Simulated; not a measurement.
The numbers below are computed, except where a source is named.
All-electron atom: Pa IV in [Rn] 5f2.

Code: a radial shooting solver on a logarithmic mesh with Libxc functionals. Model: Dirac Kohn-Sham, PBE, spin-unpolarised, spherical densities, point nucleus; open shells are shared between the two j in proportion to 2j + 1.

Energy parts (hartree):
| part | energy |
|---|---|
| total | -27300.6735 |
| kinetic | 33308.4627 |
| electron-nucleus | -70272.1646 |
| Hartree | 10131.5751 |
| exchange-correlation | -468.5466 |

Orbitals (lengths in bohr, moments of r in powers of bohr; r(max) is where P^2 peaks; r(90%) holds 90 % of the orbital's charge):
1s1/2: occ. 2; eigenvalue (hartree) -4145.920; <r> 0.01386; <r^2> 0.0002695; r(90%) 0.0256; r(max) 0.008271; small-component weight 1.24e-01
2s1/2: occ. 2; eigenvalue (hartree) -771.6912; <r> 0.05744; <r^2> 0.003980; r(90%) 0.0908; r(max) 0.04933; small-component weight 2.93e-02
2p1/2: occ. 2; eigenvalue (hartree) -743.6796; <r> 0.04660; <r^2> 0.002751; r(90%) 0.0788; r(max) 0.03532; small-component weight 2.94e-02
2p3/2: occ. 4; eigenvalue (hartree) -610.3674; <r> 0.05670; <r^2> 0.003918; r(90%) 0.0922; r(max) 0.04413; small-component weight 2.49e-02
3s1/2: occ. 2; eigenvalue (hartree) -194.6352; <r> 0.1495; <r^2> 0.02575; r(90%) 0.221; r(max) 0.1392; small-component weight 1.00e-02
3p1/2: occ. 2; eigenvalue (hartree) -181.9528; <r> 0.1406; <r^2> 0.02317; r(90%) 0.213; r(max) 0.1290; small-component weight 9.97e-03
3p3/2: occ. 4; eigenvalue (hartree) -151.3249; <r> 0.1588; <r^2> 0.02932; r(90%) 0.238; r(max) 0.1465; small-component weight 8.66e-03
3d3/2: occ. 4; eigenvalue (hartree) -131.2458; <r> 0.1370; <r^2> 0.02203; r(90%) 0.213; r(max) 0.1128; small-component weight 8.56e-03
3d5/2: occ. 6; eigenvalue (hartree) -124.9998; <r> 0.1424; <r^2> 0.02367; r(90%) 0.220; r(max) 0.1174; small-component weight 8.23e-03
4s1/2: occ. 2; eigenvalue (hartree) -49.82003; <r> 0.3256; <r^2> 0.1198; r(90%) 0.466; r(max) 0.3101; small-component weight 3.62e-03
4p1/2: occ. 2; eigenvalue (hartree) -44.13382; <r> 0.3242; <r^2> 0.1198; r(90%) 0.470; r(max) 0.3062; small-component weight 3.51e-03
4p3/2: occ. 4; eigenvalue (hartree) -36.19491; <r> 0.3605; <r^2> 0.1476; r(90%) 0.521; r(max) 0.3404; small-component weight 3.01e-03
4d3/2: occ. 4; eigenvalue (hartree) -27.13932; <r> 0.3579; <r^2> 0.1476; r(90%) 0.531; r(max) 0.3284; small-component weight 2.80e-03
4d5/2: occ. 6; eigenvalue (hartree) -25.67582; <r> 0.3688; <r^2> 0.1566; r(90%) 0.546; r(max) 0.3383; small-component weight 2.68e-03
4f5/2: occ. 6; eigenvalue (hartree) -13.78747; <r> 0.3597; <r^2> 0.1518; r(90%) 0.559; r(max) 0.2888; small-component weight 2.34e-03
4f7/2: occ. 8; eigenvalue (hartree) -13.41024; <r> 0.3651; <r^2> 0.1563; r(90%) 0.567; r(max) 0.2931; small-component weight 2.29e-03
5s1/2: occ. 2; eigenvalue (hartree) -11.59315; <r> 0.6826; <r^2> 0.5210; r(90%) 0.964; r(max) 0.6472; small-component weight 1.14e-03
5p1/2: occ. 2; eigenvalue (hartree) -9.41132; <r> 0.7117; <r^2> 0.5688; r(90%) 1.01; r(max) 0.6672; small-component weight 1.05e-03
5p3/2: occ. 4; eigenvalue (hartree) -7.56498; <r> 0.7909; <r^2> 0.7021; r(90%) 1.13; r(max) 0.7390; small-component weight 8.81e-04
5d3/2: occ. 4; eigenvalue (hartree) -4.38224; <r> 0.8915; <r^2> 0.9030; r(90%) 1.30; r(max) 0.8026; small-component weight 6.91e-04
5d5/2: occ. 6; eigenvalue (hartree) -4.11015; <r> 0.9199; <r^2> 0.9616; r(90%) 1.34; r(max) 0.8264; small-component weight 6.54e-04
5f5/2: occ. 0.857143; eigenvalue (hartree) -0.90060; <r> 1.475; <r^2> 2.641; r(90%) 2.37; r(max) 1.099; small-component weight 2.77e-04
5f7/2: occ. 1.14286; eigenvalue (hartree) -0.87296; <r> 1.510; <r^2> 2.772; r(90%) 2.43; r(max) 1.121; small-component weight 2.65e-04
6s1/2: occ. 2; eigenvalue (hartree) -2.48326; <r> 1.505; <r^2> 2.527; r(90%) 2.13; r(max) 1.386; small-component weight 2.78e-04
6p1/2: occ. 2; eigenvalue (hartree) -1.85515; <r> 1.676; <r^2> 3.144; r(90%) 2.40; r(max) 1.514; small-component weight 2.23e-04
6p3/2: occ. 4; eigenvalue (hartree) -1.54485; <r> 1.886; <r^2> 3.980; r(90%) 2.70; r(max) 1.700; small-component weight 1.77e-04

The highest occupied level is 5f7/2 at -23.754 eV. Summed over all electrons, <r^2> = 52.30 bohr^2, which gives a Langevin (diamagnetic) susceptibility term of -41.4 x 10^-6 cm^3/mol. The density falls to 0.001 e/bohr^3 at r = 3.65 bohr.

Timing: the calculation behind this needed 0.2 s of wall time on one thread (processor not recorded).
